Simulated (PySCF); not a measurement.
[Eu(HCN)4]3+ at several levels of theory

Computed with PySCF 2.14.0 (density fitting, no spin-orbit coupling) at the geometry relaxed with r2SCAN:

```xyz
13
[Eu(HCN)4]3+ (singlet in the valence; each metal's 4f electrons, 6 of them, lie in its core potential, out of spins and levels)
Eu    0.0000    0.0000    0.0000
N     1.3881    1.3881    1.3881
C     2.0574    2.0574    2.0574
H     2.6919    2.6919    2.6919
N    -1.3881   -1.3881    1.3881
C    -2.0574   -2.0574    2.0574
H    -2.6919   -2.6919    2.6919
N     1.3881   -1.3881   -1.3881
C     2.0574   -2.0574   -2.0574
H     2.6919   -2.6919   -2.6919
N    -1.3881    1.3881   -1.3881
C    -2.0574    2.0574   -2.0574
H    -2.6919    2.6919   -2.6919
```

```json
{"level": "r2SCAN", "basis": "Eu lcecp-1-SVP with ECP52, N def2-SVP, C def2-SVP, H def2-SVP", "state": "singlet", "HOMO (eV)": "-21.80", "gap (eV)": "6.59", "charge on Eu1 (e)": "1.88", "population of f-type functions on Eu1 (polarisation alone where 4f lies in the core)": "0.05", "dipole about the centre of mass (D)": "0.00", "largest force component (eV/Å)": "0.03"}
{"level": "HF", "basis": "the same", "state": "singlet", "HOMO (eV)": "-25.98", "gap (eV)": "15.51", "charge on Eu1 (e)": "2.22", "population of f-type functions on Eu1 (polarisation alone where 4f lies in the core)": "0.05", "dipole about the centre of mass (D)": "0.00", "largest force component (eV/Å)": "2.10"}
{"level": "revPBE", "basis": "the same", "state": "singlet", "HOMO (eV)": "-21.45", "gap (eV)": "6.06", "charge on Eu1 (e)": "1.77", "population of f-type functions on Eu1 (polarisation alone where 4f lies in the core)": "0.05", "dipole about the centre of mass (D)": "0.00", "largest force component (eV/Å)": "0.69"}
{"level": "TPSSh", "basis": "the same", "state": "singlet", "HOMO (eV)": "-22.06", "gap (eV)": "7.18", "charge on Eu1 (e)": "1.89", "population of f-type functions on Eu1 (polarisation alone where 4f lies in the core)": "0.05", "dipole about the centre of mass (D)": "0.00", "largest force component (eV/Å)": "0.04"}
{"level": "r2SCAN", "basis": "Eu lcecp-1-TZVP with ECP52, N def2-TZVP, C def2-TZVP, H def2-TZVP", "state": "singlet", "HOMO (eV)": "-21.70", "gap (eV)": "6.56", "charge on Eu1 (e)": "2.14", "population of f-type functions on Eu1 (polarisation alone where 4f lies in the core)": "0.05", "dipole about the centre of mass (D)": "0.00", "largest force component (eV/Å)": "0.64"}
```

In the lcecp rows the 4f levels are missing from HOMO and gap, and the state counts the valence alone.

Charges are Mulliken's, which hang on the basis. The relaxation used the grid (50, 194), these runs (75, 302) or, all-electron (x2c bases, spin-free X2C Hamiltonian), (99, 590).

(1) What does wB97X with Eu lcecp-1-SVP with ECP52, N def2-SVP, C def2-SVP, H def2-SVP give here?

No frequency check is given that shows the relaxed geometry to be a minimum. An lcecp potential fixes the number of 4f electrons, so in runs with it no electron can move into or out of that shell.

Answers

(1) state singlet, HOMO (eV) -25.39, gap (eV) 13.07, charge on Eu1 (e) 1.89, population of f-type functions on Eu1 (polarisation alone where 4f lies in the core) 0.05, dipole about the centre of mass (D) 0.00, largest force component (eV/Å) 0.44. Time: 14 s on 4 threads of Arm Neoverse V1, with other jobs on the host, from an already converged density.
